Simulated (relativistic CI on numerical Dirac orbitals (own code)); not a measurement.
Radial Dirac CI calculation of As30+.

Command:

```sh
python run_levels.py task.json out
```

Input:

```
atom As  Z=33  charge=30  electrons=3
nucleus A=75  rms_radius_fm=4.0968
hamiltonian dirac-coulomb  breit=on  qed=on  c_scale=1
orbitals kli  potential=per-configuration
slater_scale 0.6
correlation none
mixing on
grid step=0.0125 r_max=3.8
scf mixing=0.4 start=thomas-fermi max_iterations=30 tolerance=2e-08 node_fill=0.05
configurations
  [He] 2s
end
```

Output:

```
SCF 1: [He] 2s
 iter      energy (Ha)   residual   last orbital (Ha)
    1     -1207.995831   1.25e+00   -122.73881
    2     -1209.125327   7.49e-01   -123.83456
    3     -1209.736008   8.16e-03   -125.41523
    4     -1209.736051   4.14e-04   -125.41154
    5     -1209.736053   5.93e-06   -125.41100
    6     -1209.736053   3.06e-08   -125.41100
    7     -1209.736053   1.40e-09   -125.41100
orbital energies (Ha): 1s -520.9462  2s -125.4110
configuration averages (Ha): Dirac-Coulomb, Breit, QED
  2s                           -1209.736053    0.516290    0.664300
levels: no., configuration, term, J, E (cm-1), weight
   1 2s                     2S   1/2              0.0  1.00
lowest total energy -1208.555463 Ha
end: converged
```

Against the reference input this run has: iteration limit 30, start potential thomas-fermi, Slater scale 0.6. The reference run ends at -1208.555463 Ha with Breit and QED terms. The change (iteration limit 30, start potential thomas-fermi, Slater scale 0.6) leaves the energy and the levels as they were.
